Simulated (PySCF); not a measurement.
Isomers of C3H13NSSi2.

All values: PBE0/pcSseg-1 (PySCF) at GFN2-xTB geometries, gas phase, one conformer each.

Question: Rank by HOMO energy, highest first.
A. `[CH3:1][C@@H:2]([CH2:3][SiH3:4])[NH:5][SiH2:6][SH:7]` with C1–C2–C3–Si4 -67°, C1–C2–N5–Si6 89°, C2–N5–Si6–S7 178°, N5–Si6–S7–H -57°
B. `[CH3:1][NH:2][SiH2:3][S:4][C@H:5]([CH3:6])[SiH3:7]` with C1–N2–Si3–S4 -178°, N2–Si3–S4–C5 -177°, Si3–S4–C5–C6 -95°
C. `[CH3:1][CH2:2][CH2:3][S:4][SiH2:5][NH:6][SiH3:7]` with C1–C2–C3–S4 175°, C2–C3–S4–Si5 72°, C3–S4–Si5–N6 164°, S4–Si5–N6–Si7 170°

Answer: B (-6.65 eV), C (-6.77 eV), A (-7.05 eV).

Question: Rank by HOMO–LUMO gap, highest first.
A. `[CH3:1][C@@H:2]([CH2:3][SiH3:4])[NH:5][SiH2:6][SH:7]` with C1–C2–C3–Si4 -67°, C1–C2–N5–Si6 89°, C2–N5–Si6–S7 178°, N5–Si6–S7–H -57°
B. `[CH3:1][CH2:2][NH:3][Si@H:4]([SiH3:5])[S:6][CH3:7]` with C1–C2–N3–Si4 133°, C2–N3–Si4–Si5 -56°, N3–Si4–S6–C7 176°
C. `[CH3:1][NH:2][SiH2:3][S:4][SiH:5]([CH3:6])[CH3:7]` with C1–N2–Si3–S4 -61°, N2–Si3–S4–Si5 -165°, Si3–S4–Si5–C6 71°
D. `[CH3:1][CH2:2][CH2:3][S:4][SiH2:5][NH:6][SiH3:7]` with C1–C2–C3–S4 175°, C2–C3–S4–Si5 72°, C3–S4–Si5–N6 164°, S4–Si5–N6–Si7 170°

Answer: A (7.40 eV), C (7.25 eV), D (6.59 eV), B (6.17 eV).

All values together:

```
                  SMILES  μ (D)  HOMO (eV)  LUMO (eV)  lowest IAO charge (e)  highest IAO charge (e)  lowest Hirshfeld charge (e)  highest Hirshfeld charge (e)
     CCN[Si@H]([SiH3])SC   1.02      -6.60      -0.42             -0.679 (N)             +0.708 (Si)                   -0.242 (N)                   +0.276 (Si)
     CC(C)S[SiH2]N[SiH3]   1.11      -6.78      -0.19             -0.943 (N)             +0.827 (Si)                   -0.332 (N)                   +0.359 (Si)
C[C@@H](C[SiH3])N[SiH2]S   2.03      -7.05       0.36             -0.687 (N)             +0.829 (Si)                   -0.240 (N)                   +0.341 (Si)
      CN[SiH2]S[SiH](C)C   1.30      -6.83       0.42             -0.724 (C)             +0.858 (Si)                   -0.241 (N)                   +0.359 (Si)
 CN[SiH2]S[C@H](C)[SiH3]   1.62      -6.65      -0.10             -0.678 (N)             +0.842 (Si)                   -0.246 (N)                   +0.334 (Si)
       CCCS[SiH2]N[SiH3]   0.93      -6.77      -0.19             -0.945 (N)             +0.835 (Si)                   -0.332 (N)                   +0.360 (Si)
```

Conformers: `[CH3:1][CH2:2][NH:3][Si@H:4]([SiH3:5])[S:6][CH3:7]` with C1–C2–N3–Si4 133°, C2–N3–Si4–Si5 -56°, N3–Si4–S6–C7 176°; `[CH3:1][CH:2]([CH3:3])[S:4][SiH2:5][NH:6][SiH3:7]` with C1–C2–S4–Si5 54°, C2–S4–Si5–N6 173°, S4–Si5–N6–Si7 -176°; `[CH3:1][C@@H:2]([CH2:3][SiH3:4])[NH:5][SiH2:6][SH:7]` with C1–C2–C3–Si4 -67°, C1–C2–N5–Si6 89°, C2–N5–Si6–S7 178°, N5–Si6–S7–H -57°; `[CH3:1][NH:2][SiH2:3][S:4][SiH:5]([CH3:6])[CH3:7]` with C1–N2–Si3–S4 -61°, N2–Si3–S4–Si5 -165°, Si3–S4–Si5–C6 71°; `[CH3:1][NH:2][SiH2:3][S:4][C@H:5]([CH3:6])[SiH3:7]` with C1–N2–Si3–S4 -178°, N2–Si3–S4–C5 -177°, Si3–S4–C5–C6 -95°; `[CH3:1][CH2:2][CH2:3][S:4][SiH2:5][NH:6][SiH3:7]` with C1–C2–C3–S4 175°, C2–C3–S4–Si5 72°, C3–S4–Si5–N6 164°, S4–Si5–N6–Si7 170°.

Cost: 6 timed runs behind this (PBE0/pcSseg-1 NMR shielding; inputs of 20 atoms) took 34 to 91 s of wall time each (median 63 s), on one thread of various Arm Neoverse and Intel Xeon processors. The hosts were shared, so the times are rough.
